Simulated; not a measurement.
Reactions of `C=CC([SiH3])=S`.

Computed with an electronic-structure code on PBE0-D4/def2-TZVP structures; ΔE is electronic, products minus reactants. CCSD(T)/CBS is the MP2 limit (def2-TZVPP, def2-QZVPP) plus CCSD(T) − MP2 in def2-TZVPP, frozen cores. This one scheme is used for every species. DFT in def2-TZVPP. B3LYP here is the variant with VWN-RPA as its local correlation; programs differ in this. For Br, Mg, Se outer-core shells are correlated without core-valence functions, which leaves a few kJ/mol of doubt a bond. Scalar relativity is left out up to krypton. One conformer a species, not always the lowest.

```csv
reaction,PBE0-D4 (eV),MP2/CBS(def2) (eV),ωB97X-V (eV),B3LYP-D4 (eV)
`C=CC([SiH3])=S` + `C[O][Mg][OH]` → `C[O][Mg][O][SiH3]` + `C=CC=S`,-1.38,-1.45,-1.45,-1.45
`C=CC([SiH3])=S` + `N=C[SeH]` → `C=C[Se]C=N` + `[SiH3]C=S`,0.35,0.31,0.30,0.34
`C=CC([SiH3])=S` + acetic acid → `C=CCC(=O)O` + `[SiH3]C=S`,0.39,0.39,0.30,0.40
`C=CC([SiH3])=S` + `C=C(N)Br` → `C=C(Br)N[SiH3]` + `C=CC=S`,-0.66,-0.71,-0.70,-0.72
`C=CC([SiH3])=S` + `COC=O` → `O=COC[SiH3]` + `C=CC=S`,0.01,0.08,0.01,0.01
`C=CC([SiH3])=S` + H₂ → `[SiH3]C=S` + ethylene,-0.15,-0.11,-0.26,-0.17
`C=CC([SiH3])=S` + `C[CH]1[AlH][SiH2]1` → `C[C@@H]1[AlH][Si@H]1[SiH3]` + `C=CC=S`,-0.45,-0.28,-0.35,-0.36
`C=CC([SiH3])=S` + `C=CCF` → `C=C([SiH3])CF` + `C=CC=S`,-0.19,-0.16,-0.18,-0.18
`C=CC([SiH3])=S` + `[OH][AlH][SiH3]` → `[SiH3][O][AlH][SiH3]` + `C=CC=S`,-1.23,-1.27,-1.30,-1.33
```

Problem. Give the CCSD(T)/CBS values in the same order. (An estimate is asked.)

Solution. The program gave: -1.47, 0.30, 0.32, -0.70, 0.04, -0.23, -0.34, -0.17, -1.29 eV.

Largest T1 diagnostic: 0.017, for `C=CC([SiH3])=S`.

Wall-clock times of runs on species here (2 to 14 atoms): PBE0-D4/def2-TZVPP single point (21 runs), 0.05 to 4.9 s each; PBE0-D4/def2-TZVP vibrational analysis (14 runs), 0.15 s to 3.7 min each. They ran on 2 to 4 threads of various AMD EPYC, Arm Neoverse and Intel Xeon processors (where recorded). Some hosts were shared with other jobs. The program was a development build.
